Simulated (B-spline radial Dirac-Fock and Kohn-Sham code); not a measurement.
Binding energies of Np⁺ at several levels of theory

System: neptunium as Np⁺ in the configuration [Rn] 5f4 6d1 7s1.

The density-functional columns are spherical, spin-unpolarised Dirac-Kohn-Sham results without Breit or QED terms: −ε is minus the orbital energy of the initial state and ΔSCF the difference of two total energies. The reference in the last column comes from ΔSCF Dirac-Fock with Breit, self-energy and vacuum polarisation, finite nucleus, configuration average. All numbers are from a radial atomic solver, in eV; a selection of levels is shown. The Kohn-Sham columns are given as differences from the reference. For the 1s level of heavy atoms much of the gap between ΔSCF and the reference is the Breit and QED part, -764.5 eV here; for other levels the error of the functional can be larger.

```tsv
level	PBE −ε − DF	PBE ΔSCF − DF	LDA −ε − DF	LDA ΔSCF − DF	Dirac-Fock
1s	+64.8	+851.1	-21.8	+761.2	118676.5
2s	-170.2	-20.5	-184.5	-34.3	22445.4
2p1/2	-102.0	+95.6	-109.2	+88.5	21613.2
2p3/2	-149.6	+2.2	-152.6	-0.6	17622.1
3s	-112.2	-67.5	-116.1	-71.2	5760.8
3p1/2	-89.3	-40.4	-91.0	-42.0	5384.8
3p3/2	-92.2	-50.8	-92.8	-51.2	4454.7
3d3/2	-68.1	-17.5	-67.9	-17.3	3864.8
3d5/2	-71.2	-23.1	-70.9	-22.8	3679.6
4s	-67.0	-47.4	-68.9	-49.2	1520.9
4p1/2	-57.2	-37.4	-58.1	-38.3	1350.4
4p3/2	-55.8	-38.1	-56.7	-38.9	1104.5
4d3/2	-41.6	-23.7	-41.8	-23.8	832.7
4d5/2	-41.4	-24.0	-41.5	-24.1	787.6
4f5/2	-20.6	-2.4	-20.2	-2.0	428.2
4f7/2	-20.9	-3.0	-20.6	-2.6	416.8
5s	-25.9	-16.2	-25.7	-16.0	355.9
5p1/2	-20.3	-10.8	-19.9	-10.4	287.2
5p3/2	-20.7	-12.1	-20.8	-12.1	229.0
5d3/2	-9.8	-1.8	-9.6	-1.6	125.3
5d5/2	-9.8	-2.0	-9.7	-1.9	116.5
5f	-3.3	+2.7	-3.0	+2.9	13.55
6p1/2	-4.6	+0.8	-4.3	+1.1	41.99
6p3/2	-4.2	+0.7	-4.0	+0.9	32.03
6d	-2.7	+1.0	-2.4	+1.2	10.56
7s	-1.7	+1.1	-1.4	+1.4	11.10
```

Values without a named source are computed, but for edge energies of neutral atoms, which are taken from tables.
